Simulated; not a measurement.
Results of a calculation; reference values are marked as such.
Species: Hf2.75+. Configuration: [Xe] 4f14 5d(up 1, down 0.25) (fractional occupations, a model configuration). Level of theory: scalar-relativistic Kohn-Sham, PBE, spin-polarised, spherical densities, finite nucleus; Fermi nuclear charge, rms radius 5.347 fm (a radial shooting solver on a logarithmic mesh with Libxc functionals).

Unscreened Slater integrals over Kohn-Sham orbitals (cm^-1). They are taken over the spin-up orbitals.

| integral | value |
|---|---|
| F0(5d,5d) | 100550 |
| F2(5d,5d) | 52224 |
| F4(5d,5d) | 34330 |
| F0(5d,4f) | 129610 |
| F2(5d,4f) | 29863 |
| F4(5d,4f) | 14155 |
| G1(5d,4f) | 13170 |
| G3(5d,4f) | 10751 |
| G5(5d,4f) | 8197.9 |
| F0(5d,5p) | 117280 |
| F2(5d,5p) | 55899 |
| G1(5d,5p) | 65208 |
| G3(5d,5p) | 40080 |
| F0(4f,4f) | 302660 |
| F2(4f,4f) | 143370 |
| F4(4f,4f) | 89865 |
| F6(4f,4f) | 64627 |
| F0(4f,5p) | 180710 |
| F2(4f,5p) | 59020 |
| G2(4f,5p) | 28713 |
| G4(4f,5p) | 22453 |
| F0(5p,5p) | 148820 |
| F2(5p,5p) | 80200 |

Derived for the open shells (J is the average intra-shell exchange parameter used in DFT+U). 5d: Racah B = F2/49 - 5 F4/441 = 676.6 cm^-1, C = 35 F4/441 = 2725 cm^-1, C/B = 4.03, F4/F2 = 0.657, J = (F2 + F4)/14 = 6182 cm^-1.

Run time: the calculation behind this took 0.38 s (wall time) on one thread (processor not recorded).
